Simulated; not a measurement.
Consider the substitution at a C–C bond: `C=CC1=C[SiH2]1` + NH₃ → `NC1=C[SiH2]1` + `C=C`.

Isolated molecules relaxed with PBE0-D4/def2-TZVP; ΔE leaves out vibrations. CCSD(T)/CBS is the MP2 limit (def2-TZVPP, def2-QZVPP) plus CCSD(T) − MP2 in def2-TZVPP, frozen cores. This one scheme is used for every species. DFT in def2-TZVPP. B3LYP here is the variant with VWN-RPA as its local correlation; programs differ in this. Each species was taken in one conformer, which may not be the lowest.

```
   level  ΔE (kJ/mol)
B3LYP-D4         23.2
 ωB97X-V         19.0
```

Task: What does CCSD(T)/CBS give? (Estimate.)

Result: The calculation gave: +31.5 kJ/mol. The listed levels differ from it by -8.3, -12.5 kJ/mol.

Largest T1 diagnostic among the species: 0.013.

Leaving LDA and LC-ωPBE aside and taking each functional with its dispersion term where it has one, the values, not all of them listed here, spread over 8.3 kJ/mol, from ωB97X-V to B97M-V. LDA lies −4.7 kJ/mol from PBE without D4. At CCSD(T), def2-SVP lies −10.5 kJ/mol from the extrapolated value and def2-TZVPP −0.9 kJ/mol. In def2-TZVPP, CCSD(T) changes the Hartree–Fock value by +11.4 kJ/mol (the triples alone add +2.4 kJ/mol) and MP2 changes it by +14.9 kJ/mol.

CCSD(T)/CBS has its own doubt, a few kJ/mol and more with outer-core shells, so smaller differences from it don't rank the levels.

Wall-clock times of runs on species here (4 to 11 atoms): CCSD(T)/def2-SVP single point (4 runs), 0.35 to 4.8 s each; B3LYP-D4/def2-TZVPP single point (4 runs), 0.83 to 5.5 s each; PBE0-D4/def2-TZVP relaxation (4 runs), 2.4 to 26 s each; PBE0-D4/def2-TZVP vibrational analysis (4 runs), 7.5 s to 2.6 min each. They ran on 2 to 4 threads of AMD EPYC 7R13 or Arm Neoverse V1. The hosts were shared with other jobs. The program was a development build.
